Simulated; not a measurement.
Total energies of Nb(NEt)F3 (C2H5F3NNb) from the program at r2SCAN-D4/def2-TZVP, gas phase (1 Eh = 27.2114 eV = 2625.5 kJ/mol). The reference geometry is relaxed at PBE-D4/def2-SVP.

| state | geometry | energy (Eh) |
| --- | --- | --- |
| charge 0 singlet | reference | -490.76039 |
| charge 1 doublet | reference | -490.40098 |
| charge 0 triplet | relaxed at PBE-D4/def2-SVP | -490.65987 |
| free Nb atom (sextet) | – | -56.86030 |
| free N atom (quartet) | – | -54.58101 |
| free C atom (triplet) | – | -37.83292 |
| free H atom (doublet) | – | -0.49993 |
| free F atom (doublet) | – | -99.72763 |

In the def2 sets Nb takes a core potential; there is no spin–orbit coupling.

Question: Work out the vertical ionisation energy to the doublet.

Answer: E(charge 1 doublet) − E(charge 0 singlet) = -490.40098 − (-490.76039) = 0.35941 Eh = 9.78 eV. For comparison, −ε of the highest occupied level is 6.94 eV at this level, 2.84 eV less.

Question: Which of the charge 0 states is lowest, and how far above it are the others?

Answer: The singlet. triplet: -490.65987 − (-490.76039) = 0.10052 Eh = 263.9 kJ/mol.

Question: What is the binding energy per atom against free atoms?

Answer: Atoms: 1 × (-56.86030) + 1 × (-54.58101) + 2 × (-37.83292) + 5 × (-0.49993) + 3 × (-99.72763) = -488.78969 Eh. Binding: -488.78969 − (-490.76039) = 1.97070 Eh = 53.63 eV, or 4.47 eV for each of 12 atoms (no zero-point energy, no counterpoise term).

Timing: 3 timed runs behind this (r2SCAN-D4/def2-TZVP single point; inputs of 12 atoms) needed 4.9 to 24 s of wall time each, on 4 threads of Arm Neoverse V2. Launch command: `dft run in.yaml --threads 4 --pin off --events-out ev --progress --plain --max-ram 8704MiB`. The hosts were shared, and the program was a development build.
